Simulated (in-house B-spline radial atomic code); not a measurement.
Ionisation energies with and without relativity, with size and susceptibility from the Dirac run. Dirac energy differences include first-order Breit, QED and recoil terms. NIST's values go from ground level to ground level; the uncertainty of those that are theory runs from under 0.1 % in few-electron ions to several per cent in heavy many-electron ones. Computed with a B-spline radial code for spherical atoms: non-relativistic Hartree-Fock and Dirac-Hartree-Fock, averages of the configuration (point nuclei without relativity, finite nuclei with it).

```json
{"ion": "C3+", "configuration": "[He] 2s1", "configuration after": "1s2", "ionisation non-relativistic (eV)": "64.35", "ionisation Dirac Breit and QED (eV)": "64.37", "tabulated value (eV)": "64.49352", "tabulated kind": "measured", "radius at density 0.001 (bohr)": "2.45", "diamagnetic susceptibility (10⁻⁶ cm³/mol)": "-1.6652"}
{"ion": "Sr3+", "configuration": "[Ar] 3d10 4s2 4p5", "configuration after": "[Ar] 3d10 4s2 4p4", "ionisation non-relativistic (eV)": "56.07", "ionisation Dirac Breit and QED (eV)": "56.22", "tabulated value (eV)": "56.28", "tabulated kind": "semi-empirical", "radius at density 0.001 (bohr)": "3.157", "diamagnetic susceptibility (10⁻⁶ cm³/mol)": "-17.683"}
{"ion": "Nb3+", "configuration": "[Kr] 4d2", "configuration after": "[Kr] 4d1", "ionisation non-relativistic (eV)": "?", "ionisation Dirac Breit and QED (eV)": "?", "tabulated value (eV)": "?", "tabulated kind": "measured", "radius at density 0.001 (bohr)": "?", "diamagnetic susceptibility (10⁻⁶ cm³/mol)": "?"}
{"ion": "Ba3+", "configuration": "[Kr] 4d10 5s2 5p5", "configuration after": "[Kr] 4d10 5s2 5p4", "ionisation non-relativistic (eV)": "46.69", "ionisation Dirac Breit and QED (eV)": "47.04", "tabulated value (eV)": "47", "tabulated kind": "semi-empirical", "radius at density 0.001 (bohr)": "3.572", "diamagnetic susceptibility (10⁻⁶ cm³/mol)": "-30.548"}
{"ion": "Ta3+", "configuration": "[Xe] 4f14 5d2", "configuration after": "[Xe] 4f14 5d1", "ionisation non-relativistic (eV)": "35.07", "ionisation Dirac Breit and QED (eV)": "33.99", "tabulated value (eV)": "35", "tabulated kind": "tabulated theory", "radius at density 0.001 (bohr)": "3.386", "diamagnetic susceptibility (10⁻⁶ cm³/mol)": "-27.567"}
{"ion": "Ir3+", "configuration": "[Xe] 4f14 5d6", "configuration after": "[Xe] 4f14 5d5", "ionisation non-relativistic (eV)": "?", "ionisation Dirac Breit and QED (eV)": "?", "tabulated value (eV)": "?", "tabulated kind": "tabulated theory", "radius at density 0.001 (bohr)": "?", "diamagnetic susceptibility (10⁻⁶ cm³/mol)": "?"}
{"ion": "Pt3+", "configuration": "[Xe] 4f14 5d7", "configuration after": "[Xe] 4f14 5d6", "ionisation non-relativistic (eV)": "45.46", "ionisation Dirac Breit and QED (eV)": "44.08", "tabulated value (eV)": "43", "tabulated kind": "tabulated theory", "radius at density 0.001 (bohr)": "3.304", "diamagnetic susceptibility (10⁻⁶ cm³/mol)": "-29.516"}
{"ion": "Pu3+", "configuration": "[Rn] 5f5", "configuration after": "[Rn] 5f4", "ionisation non-relativistic (eV)": "?", "ionisation Dirac Breit and QED (eV)": "?", "tabulated value (eV)": "?", "tabulated kind": "semi-empirical", "radius at density 0.001 (bohr)": "?", "diamagnetic susceptibility (10⁻⁶ cm³/mol)": "?"}
{"ion": "Md3+", "configuration": "[Rn] 5f12", "configuration after": "[Rn] 5f11", "ionisation non-relativistic (eV)": "51.09", "ionisation Dirac Breit and QED (eV)": "40.70", "tabulated value (eV)": "40", "tabulated kind": "semi-empirical", "radius at density 0.001 (bohr)": "3.268", "diamagnetic susceptibility (10⁻⁶ cm³/mol)": "-37.429"}
{"ion": "No3+", "configuration": "[Rn] 5f13", "configuration after": "[Rn] 5f12", "ionisation non-relativistic (eV)": "52.57", "ionisation Dirac Breit and QED (eV)": "41.73", "tabulated value (eV)": "41.5", "tabulated kind": "semi-empirical", "radius at density 0.001 (bohr)": "3.237", "diamagnetic susceptibility (10⁻⁶ cm³/mol)": "-36.98"}
{"ion": "Bh3+", "configuration": "[Rn] 5f14 6d4", "configuration after": "[Rn] 5f14 6d3", "ionisation non-relativistic (eV)": "37.08", "ionisation Dirac Breit and QED (eV)": "34.98", "tabulated value (eV)": "37.3", "tabulated kind": "semi-empirical", "radius at density 0.001 (bohr)": "3.653", "diamagnetic susceptibility (10⁻⁶ cm³/mol)": "-41.555"}
```

Fill in the row of Nb3+.

ionisation non-relativistic (eV): 36.26; ionisation Dirac Breit and QED (eV): 35.80; tabulated value (eV): 37.611; radius at density 0.001 (bohr): 3.288; diamagnetic susceptibility (10⁻⁶ cm³/mol): -20.015.

Fill in the row of Ir3+.

ionisation non-relativistic (eV): 43.37; ionisation Dirac Breit and QED (eV): 42.05; tabulated value (eV): 40; radius at density 0.001 (bohr): 3.345; diamagnetic susceptibility (10⁻⁶ cm³/mol): -29.404.

Fill in the row of Pu3+.

ionisation non-relativistic (eV): 40.07; ionisation Dirac Breit and QED (eV): 32.50; tabulated value (eV): 35; radius at density 0.001 (bohr): 3.52; diamagnetic susceptibility (10⁻⁶ cm³/mol): -40.538.

Time and hardware: 44 timed runs behind this took 0.01 to 2.2 s of wall time each (median 0.21 s), on one thread (processor not recorded).
